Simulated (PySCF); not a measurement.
Compound: C₅H₁₃P₃.
Structure used (GFN2-xTB), in Å, numbered top down from 1:
```xyz
21
C5H13P3 angstrom
P      2.9293   -1.7800    0.1934
C      2.0270   -0.4360   -0.7294
P      0.7779    0.2920    0.4392
C     -0.1511    1.3475   -0.7814
C     -1.4885    1.7887   -0.1940
P     -2.6793    0.3552   -0.1610
C     -1.7495   -0.6928    1.0687
C     -0.4107   -1.1348    0.4862
H      4.0216   -1.8364   -0.6725
H      3.5915   -0.9131    1.0601
H      2.7228    0.3454   -1.0459
H      1.5381   -0.8643   -1.6104
H      0.4695    2.2217   -1.0048
H     -0.3086    0.7916   -1.7125
H     -1.9335    2.5740   -0.8131
H     -1.3491    2.1863    0.8159
H     -3.5459    0.9250    0.7829
H     -2.3708   -1.5656    1.2923
H     -1.5939   -0.1328    1.9960
H     -0.5448   -1.5414   -0.5225
H      0.0390   -1.9132    1.1122
```

NICS = −σ at a ghost point: NICS(0) at the centroid of the ring atoms, NICS(1) 1 Å to either side along the normal of their mean plane, zz for the tensor component along that normal. Level: GIAO PBE0/pcSseg-1 (PySCF, non-relativistic, gas phase) on the GFN2-xTB geometry, one conformer.

Ring bond lengths (Å), with Mayer bond orders in brackets: P3–C4 1.862 (0.94), C4–C5 1.526 (1.03), C5–P6 1.864 (0.97), P6–C7 1.864 (0.97), C7–C8 1.525 (1.03), C8–P3 1.858 (0.94).

Problem. Give the NICS values of each ring in ppm.

Solution. 
| ring | type | NICS(0) | NICS(1), two faces | NICS(1)zz, two faces | rms pucker (Å) | centre to ring atoms, mean (Å) |
| --- | --- | --- | --- | --- | --- | --- |
| P3–C4–C5–P6–C7–C8 | 6-membered ring with 2 P; formal bonds all single | -3.8 | -2.9 / -2.8 | 4.7 / 4.0 | 0.33 | 1.65 |

Problem. What do they say, and how far can they be read as aromaticity?

Solution. 
- P3–C4–C5–P6–C7–C8: mean NICS(1)zz 4.3 ppm, deshielded. C4, C5, C7, C8 have four or more neighbours, and the NICS criterion for π rings isn't applied.

Problem. List the ring angles and the Hirshfeld charges of the ring atoms.

Solution. 
- P3–C4–C5–P6–C7–C8: P3 97.6° (+0.143 e), C4 110.4° (-0.118 e), C5 110.1° (-0.117 e), P6 97.2° (+0.103 e), C7 110.4° (-0.116 e), C8 110.4° (-0.121 e); sum 636.2° against 720° for a flat convex ring.

The run took 37 s on an Arm Neoverse V2 with one thread, no GPU (shared host), and the process peaked at 1.1 GiB of memory. This is the whole shielding run at PBE0/pcSseg-1, SCF included.
